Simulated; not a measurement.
Consider the cleavage of the Si–Si bond: `C[SiH2][SiH2]O` + `O[SiH2]F` → `C[SiH2]O[SiH2]F` + `O[SiH3]`.

Computed with an electronic-structure code on PBE0-D4/def2-TZVP structures; ΔE is electronic, products minus reactants. CCSD(T)/CBS is the MP2 limit (def2-TZVPP, def2-QZVPP) plus CCSD(T) − MP2 in def2-TZVPP, frozen cores. Functionals use def2-TZVPP. HSE06 is defined as in plane-wave codes. Each species was taken in one conformer, which may not be the lowest.

| level | ΔE (kJ/mol) | difference from CCSD(T)/CBS |
| --- | --- | --- |
| LDA (SPW92) | -95.2 | 26.6 |
| revPBE-D4 | -93.5 | 28.3 |
| r2SCAN-D4 | -114.1 | 7.7 |
| B97M-V | -116.7 | 5.1 |
| HSE06-D4 | -102.4 | 19.4 |
| CAM-B3LYP-D4 | -128.3 | -6.5 |
| B2PLYP | -125.4 | -3.6 |
| BLYP | -113.3 | 8.5 |
| r2SCANh | -115.8 | 6.0 |
| BHLYP | -134.1 | -12.3 |
| CAM-B3LYP | -128.1 | -6.3 |
| CCSD(T)/def2-SVP | -119.0 | 2.8 |
| SCS-MP2/def2-TZVPP | -133.3 | -11.5 |
| CCSD/def2-TZVPP | -125.8 | -4.0 |
| CCSD(T)/def2-TZVPP | -121.7 | 0.1 |
| SCS-MP2/def2-QZVPP | -134.0 | -12.2 |
| CCSD(T)/CBS | -121.8 | 0 |

What do rigid-rotor, harmonic-oscillator terms from PBE0-D4/def2-TZVP frequencies (298.15 K, 1 bar) make of the CCSD(T)/CBS value? (Estimate.)

The calculation gave: ΔZPE = -3.4 kJ/mol, ΔH = -125.3 kJ/mol, ΔS = 9 J/(mol·K), ΔG = -128.1 kJ/mol. Modes under 50 cm⁻¹ make the entropy rough.

Largest T1 diagnostic among the species: 0.012.

From r2SCAN to r2SCAN0 (25 % exact exchange), in def2-TZVPP and without D4, ΔE moves by −4.4 kJ/mol. Leaving LDA and LC-ωPBE aside and taking each functional with its dispersion term where it has one, the values, not all of them listed here, spread over 41.3 kJ/mol, from BHLYP-D4 to PBE-D4. In def2-TZVPP, CCSD(T) changes the Hartree–Fock value by +28.3 kJ/mol (the triples alone add +4.1 kJ/mol) and MP2 by +21.5 kJ/mol.

Wall times of runs on species here (6 to 12 atoms): revPBE-D4/def2-TZVPP single point (4 runs), 0.8 to 3.8 s each; PBE0-D4/def2-TZVPP single point (4 runs), 1 to 6 s each; CAM-B3LYP-D4/def2-TZVPP single point (4 runs), 1.1 to 7 s each; B3LYP-D4/def2-TZVPP single point (4 runs), 1.2 to 9 s each; MP2/def2-QZVPP single point (4 runs), 4.3 to 42 s each; PBE0-D4/def2-TZVP vibrational analysis (4 runs), 22 s to 4.7 min each. They ran on 2 to 4 threads of Arm Neoverse N1 or Arm Neoverse V1 (where recorded). Some hosts were shared, and the program was a development build.
